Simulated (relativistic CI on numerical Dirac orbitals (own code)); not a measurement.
**Level scheme of U⁴⁺**

These numbers are calculated, not measured: Dirac-Coulomb-Breit CI, KLI orbitals optimised for each configuration, a model potential for QED, valence Slater integrals scaled by 0.85, P86 correlation energy added to each configuration (own radial code, finite nucleus).

CI space (outside the closed core [Xe] 4f14 5d10 6s2): 5f²6p⁶, 5f6p⁶6d, 5f6p⁶7s, 5f²6p⁵6d, 5f6p⁶7p, 5f6p⁶5g, 5f³6p⁵, 5f6p⁶7d, 5f6p⁶8s, 5f6p⁶6f, 6p⁶6d6f, 6p⁶6d², 6p⁵6d³, 6p⁶6d7s, 6p⁵6d²7s, 6p⁶7s², 6p⁵6d7s², 6p⁶6f², 6p⁵6d6f². Double excitations out of closed p, d and f shells are left out; levels of such configurations are missing from the list, as are those of other unlisted configurations, and high levels can miss mixing partners.

The lowest level is 5f²6p⁶ ³H4, with 89 % of that term; Hund's rules for 5f²6p⁶ give ³H with J = 4, in agreement.

```
No.  Configuration  Term  J  E (cm⁻¹)   %  Landé g        jj configuration (%)
  1         5f²6p⁶    ³H  4       0.0  89    0.822                5f5/2^2 (95)
  2         5f²6p⁶    ³F  2    4304.7  87    0.707                5f5/2^2 (84)
  3         5f²6p⁶    ³H  5    5681.0  99    1.033            5f5/2 5f7/2 (99)
  4         5f²6p⁶    ³F  3    8646.1  99    1.083            5f5/2 5f7/2 (99)
  5         5f²6p⁶    ³F  4    8943.3  47    1.104            5f5/2 5f7/2 (95)
  6         5f²6p⁶    ³H  6   10766.8  95    1.160                5f7/2^2 (69)
  7         5f²6p⁶    ³F  4   15670.7  51    1.123                5f7/2^2 (98)
  8         5f²6p⁶    ¹D  2   16701.7  57    1.122            5f5/2 5f7/2 (73)
  9         5f²6p⁶    ³P  0   17871.2  92                         5f5/2^2 (76)
 10         5f²6p⁶    ³P  1   20206.9  97    1.500            5f5/2 5f7/2 (97)
 11         5f²6p⁶    ¹I  6   22252.3  95    1.006            5f5/2 5f7/2 (68)
 12         5f²6p⁶    ³P  2   24535.5  66    1.335                5f7/2^2 (86)
 13         5f²6p⁶    ¹S  0   45288.6  92                         5f7/2^2 (76)
 14        5f6p⁶6d   ³H°  4   54808.8  63    0.878            5f5/2 6d3/2 (93)
 15        5f6p⁶6d   ³F°  2   55076.9  67    0.781            5f5/2 6d3/2 (94)
 16        5f6p⁶6d   ³G°  3   58099.6  78    0.809            5f5/2 6d3/2 (92)
 17        5f6p⁶6d   ¹G°  4   60387.5  46    0.982            5f5/2 6d5/2 (47)
 18        5f6p⁶6d   ³F°  3   61484.7  89    1.055            5f5/2 6d5/2 (62)
 19        5f6p⁶6d   ³H°  5   62697.8  98    1.033            5f5/2 6d5/2 (50)
 20        5f6p⁶6d   ³D°  1   63640.0  79    0.628            5f5/2 6d3/2 (79)
 21        5f6p⁶6d   ¹D°  2   64014.9  47    0.962            5f5/2 6d5/2 (71)
 22        5f6p⁶6d   ³G°  4   64094.8  91    1.058            5f7/2 6d3/2 (50)
 23        5f6p⁶6d   ³D°  3   67634.7  57    1.174            5f7/2 6d3/2 (58)
 24        5f6p⁶6d   ³F°  4   67780.1  71    1.181            5f7/2 6d5/2 (95)
 25        5f6p⁶6d   ³D°  2   67873.8  78    1.197            5f7/2 6d3/2 (73)
 26        5f6p⁶6d   ³G°  5   69134.9  88    1.181            5f7/2 6d5/2 (53)
 27        5f6p⁶6d   ³P°  1   69563.0  79    1.343            5f5/2 6d5/2 (84)
 28        5f6p⁶6d   ³H°  6   69714.9  98    1.166            5f7/2 6d5/2 (98)
 29        5f6p⁶6d   ³P°  0   69916.8  97                     5f5/2 6d5/2 (97)
 30        5f6p⁶6d   ³P°  2   73817.5  75    1.391            5f7/2 6d5/2 (75)
 31        5f6p⁶6d   ¹F°  3   75019.1  53    1.127            5f7/2 6d5/2 (95)
 32        5f6p⁶6d   ¹H°  5   78072.2  88    1.018            5f7/2 6d5/2 (44)
 33        5f6p⁶6d   ¹P°  1   83591.7  82    1.027            5f7/2 6d5/2 (89)
 34        5f6p⁶7s   ³F°  2   94972.6  99    0.665               5f5/2 7s (99)
 35        5f6p⁶7s   ³F°  3   95568.0  67    1.056               5f5/2 7s (98)
 36        5f6p⁶7s   ³F°  4  102209.6  99    1.250               5f7/2 7s (99)
 37        5f6p⁶7s   ¹F°  3  103265.5  66    1.027               5f7/2 7s (98)
 38         5f³6p⁵    ⁵H  3  124264.7  91    0.524        5f5/2^3 6p3/2^3 (66)
 39         5f³6p⁵    ⁵H  4  126427.1  72    0.855        5f5/2^3 6p3/2^3 (50)
 40         5f³6p⁵    ⁵H  5  129371.6  56    1.017  5f5/2^2 5f7/2 6p3/2^3 (64)
 41         5f³6p⁵    ⁵I  6  132230.8  37    1.049  5f5/2^2 5f7/2 6p3/2^3 (53)
 42         5f³6p⁵    ⁵F  1  132825.6  67    0.292        5f5/2^3 6p3/2^3 (64)
 43         5f³6p⁵    ⁵F  2  133911.0  69    1.058  5f5/2^2 5f7/2 6p3/2^3 (62)
 44         5f³6p⁵    ³I  5  134011.6  40    0.905        5f5/2^3 6p3/2^3 (55)
 45         5f³6p⁵    ⁵K  7  134532.7  56    1.090  5f5/2^2 5f7/2 6p3/2^3 (75)
 46         5f³6p⁵    ⁵H  6  134895.7  31    1.025        5f5/2^3 6p3/2^3 (49)
 47         5f³6p⁵    ⁵F  3  135182.6  62    1.243  5f5/2^2 5f7/2 6p3/2^3 (70)
 48         5f³6p⁵    ³H  4  135271.0  36    0.939  5f5/2^2 5f7/2 6p3/2^3 (47)
 49         6p⁶6d²    ³F  2  136427.4  77    0.723                6d3/2^2 (83)
 50         5f³6p⁵    ⁵K  8  136615.8  78    1.157  5f5/2 5f7/2^2 6p3/2^3 (69)
 51         5f³6p⁵    ⁵F  4  137525.5  56    1.222  5f5/2^2 5f7/2 6p3/2^3 (68)
 52         5f³6p⁵    ⁵K  9  138556.4  91    1.211  5f5/2 5f7/2^2 6p3/2^3 (49)
 53         5f³6p⁵    ⁵H  7  138577.4  46    1.190  5f5/2 5f7/2^2 6p3/2^3 (46)
 54         5f³6p⁵    ⁵P  3  138829.6  66    1.494  5f5/2^2 5f7/2 6p3/2^3 (57)
 55         5f³6p⁵    ³K  6  138958.9  25    1.049  5f5/2^2 5f7/2 6p3/2^3 (75)
 56         5f³6p⁵    ⁵F  5  139678.0  52    1.271  5f5/2^2 5f7/2 6p3/2^3 (63)
 57         5f³6p⁵    ⁵P  2  140214.0  48    1.582  5f5/2^2 5f7/2 6p3/2^3 (48)
 58         5f³6p⁵    ³G  3  140278.4  45    0.928  5f5/2^2 5f7/2 6p3/2^3 (47)
 59         5f³6p⁵    ⁵D  0  140404.1  78                 5f5/2^3 6p3/2^3 (61)
 60         5f³6p⁵    ⁵G  3  140711.7  25    1.073        5f5/2^3 6p3/2^3 (39)
 61        5f6p⁶7p    ³G  3  141380.7  51    0.889            5f5/2 7p1/2 (76)
 62         5f³6p⁵    ⁵G  5  141444.3  30    1.105  5f5/2 5f7/2^2 6p3/2^3 (50)
 63         5f³6p⁵    ⁵G  4  141581.5  37    1.148  5f5/2^2 5f7/2 6p3/2^3 (87)
 64         5f³6p⁵    ⁵P  1  141998.0  58    2.014  5f5/2^2 5f7/2 6p3/2^3 (71)
 65        5f6p⁶7p    ³F  2  142101.1  45    0.851            5f5/2 7p1/2 (85)
 66         5f³6p⁵    ⁵G  6  142738.8  48    1.177  5f5/2^2 5f7/2 6p3/2^3 (58)
 67         6p⁶6d²    ³F  3  143044.8  79    1.056            6d3/2 6d5/2 (79)
 68         5f³6p⁵    ³G  4  143389.8  37    1.015  5f5/2 5f7/2^2 6p3/2^3 (49)
 69         5f³6p⁵    ⁵D  1  143915.1  43    1.366  5f5/2^2 5f7/2 6p3/2^3 (55)
 70         5f³6p⁵    ⁵F  2  143915.8  43    0.813        5f5/2^3 6p3/2^3 (43)
```

Energies count from the lowest computed level; ° marks odd parity. Filled j subshells are mostly left out of the jj labels.

The mean weight of the leading LS term, summed over parents, in these 70 levels is 67 %, and that of the leading jj configuration (from the same eigenvectors) 72 %.

At this charge configurations can still be misplaced by up to about 7 % of their energy. Levels and lines within the n = 5 or 6 shells can be off by up to 10 % or somewhat more, and those that change n by about 2 %, since core polarisation is missing. 39 of the 63 excited levels that our extract of the measured tables holds in this range could be paired (the sources list more); they are missed by 2806 cm⁻¹ on average and 6065 at most, and levels without a partner can miss by more. Some levels of the ground configuration have no partner and can miss by 10 % or more. Levels that differ in their count of f electrons can be misplaced by several ten thousand cm⁻¹, since the correlation energy of f electrons is missing or only estimated; rates across such gaps can be off by orders of magnitude.

Landé's interval rule says that E(J) − E(J−1) = AJ with one A. For the ground term the intervals give A = 1136.2, 847.6 cm⁻¹ for J = 5, 6; the multiplet is regular.

LS names give the leading component of a level, which can be under half, so a name can repeat, a term be missing and a line seem to break the LS rules.

Time and hardware: the run behind this took 4.9 s of wall time on one thread of Arm Neoverse N1. The host was shared with other jobs, which can slow a run.
